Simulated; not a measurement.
Consider the isomerisation: `[SiH3][SiH]1NC[SiH2]1` → `[SiH3]C1[SiH2]N[SiH2]1`.

Program: an electronic-structure code. Geometries: PBE0-D4/def2-TZVP. ΔE: electronic, gas phase. CCSD(T)/CBS adds triple-zeta CCSD(T) − MP2 to the extrapolated MP2 energy (def2 sets, frozen cores).

```json
{"species": "`[SiH3][SiH]1NC[SiH2]1`", "CCSD(T)/def2-TZVPP energy (Eh)": "-965.26094"}
{"species": "`[SiH3]C1[SiH2]N[SiH2]1`", "CCSD(T)/def2-TZVPP energy (Eh)": "-965.33302"}
```

Work out ΔE.

ΔE = (-965.33302) − (-965.26094) = -0.07208 Eh = -1.96 eV. CCSD(T)/CBS gives -2.00 eV.

Largest T1 diagnostic among the species: 0.013.

From PBE to PBE0 (25 % exact exchange), in def2-TZVPP and without D4, ΔE moves by −0.16 eV. The D4 term adds −0.07 eV with B3LYP and −0.03 eV with PBE0; it sums over pairs of atoms, weighted by their polarisabilities, and B3LYP, whose exchange is more repulsive, gets the larger term.

B3LYP here is the variant with VWN-RPA as its local correlation; programs differ in this.

Wall-clock times of runs on species here (14 atoms): PBE0-D4/def2-TZVPP single point (2 runs), 5.5 to 6 s each; PBE0-D4/def2-TZVP relaxation (2 runs), 46 to 71 s each; CCSD(T)/def2-TZVPP single point (2 runs), 16 min each. They ran on 4 threads of Arm Neoverse V1. The hosts were shared, and the program was a development build.
